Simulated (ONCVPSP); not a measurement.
PBE ONCV dataset for ytterbium (Yb), scalar-relativistic all-electron reference.

```json
{
  "Element": "Yb (Z = 70)",
  "Generator": "ONCVPSP 4.0.1",
  "Type": "optimised norm-conserving Vanderbilt (ONCV)",
  "Functional": "PBE",
  "Relativity": "scalar-relativistic",
  "Frozen core": "[Xe]",
  "Valence charge": "16",
  "Reference configuration": "4f14 6s1.5 (charge +0.5)",
  "Partial waves": "6s: rc 2.65 bohr, ncon 4, nbas 8, qcut 2.2 1/bohr, 2 projectors, debl 2.4 Ha; p scattering state at 0.37 Ha: rc 2.00 bohr, ncon 3, nbas 6, qcut 4.1 1/bohr, 2 projectors, debl 2 Ha; d scattering state at 0.3 Ha: rc 2.30 bohr, ncon 3, nbas 7, qcut 4.6 1/bohr, 3 projectors, debl 2.8 Ha; 4f: rc 1.00 bohr, ncon 3, nbas 8, qcut 17.3 1/bohr, 3 projectors, debl 3.6 Ha",
  "Local potential": "polynomial inside 0.75 bohr (lpopt 5, dvloc0 1 Ha)",
  "Core correction": "Teter function, fcfact 2.25, rcfact 1.4"
}
```

All-electron outer shells of the reference configuration (PBE, scalar-relativistic, ld1.x):

| shell | level (eV) | outermost node (bohr) | outermost maximum (bohr) |
| --- | --- | --- | --- |
| 6s | -6.50 | 1.46 | 3.16 |
| 4f | -6.21 | – | 0.49 |

(1) Does this generation succeed?

## Answers

(1) No. ONCVPSP 4.0.1 stopped with "ERROR pspot: first pseudo wave function has node, program will stop": the optimised pseudo-wave of the first projector has a node, so the radial equation cannot be inverted for a potential. It happened in the p channel.

The ONCVPSP run behind this lasted 0.77 s of wall time on one thread (processor not recorded).
